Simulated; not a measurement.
FH₃O₂Si₂ (`O[Si]1(F)O[SiH2]1`). Charge 0, multiplicity 1.

```xyz
8

O     1.568    0.697   -1.099
Si    0.696   -0.091    0.017
F     1.723   -0.888    0.934
O    -0.379    0.841    0.854
Si   -1.471   -0.279    0.140
H     2.504    0.499   -1.161
H    -2.206   -1.117    1.120
H    -2.435    0.339   -0.804
```

(1) List the harmonic frequencies (cm⁻¹, unscaled) at PBE0-D4/def2-TZVP. (An estimate is asked.)

(2) Is this a minimum?

(3) Give the ideal-gas thermochemistry at 298.15 K and 1 bar (rigid rotor, harmonic oscillator; point group C1, symmetry number 1).

Answers

(1) The program gave: 133, 180, 271, 291, 294, 465, 508, 626, 637, 758, 798, 890, 947, 965, 1035, 2227, 2240, 3914.

(2) Yes, all 18 modes are real.

(3) Zero-point energy 102.8 kJ/mol; H(298) − E = 122.3 kJ/mol; entropy 333.2 J/(mol·K), of which translation 167.5, rotation 112.1, vibration 53.7; G(298) − E = 23.0 kJ/mol.

Wall-clock times of runs on this molecule (8 atoms): PBE0-D4/def2-TZVP relaxation, 54 s; PBE0-D4/def2-TZVP vibrational analysis, 2.6 min. They ran on 2 threads of Arm Neoverse V1. The hosts were shared, and the program was a development build.
